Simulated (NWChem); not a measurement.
```csv
,SMILES,formula,geometry optimised at
A,[F][Ge]([F])([Cl])[Cl],GeCl2F2,PBE0/def2-SVP
B,[NH2][Sn][O]C,"CH5NOSn, singlet",PBE-D3(BJ)/def2-SVP
C,[AlH2][SiH3],AlSiH5,PBE-D3(BJ)/def2-SVP
D,[PH2][AlH][PH2],AlP2H5,PBE0/def2-SVP
```

Rank by dipole moment, lowest first, as NWChem gives it at PBE/def2-SVP; def2 core potentials past Kr. Flexible species stand in one conformer each, which need not be the lowest.

C (0.27 D), A (1.06 D), D (1.56 D), B (2.18 D)
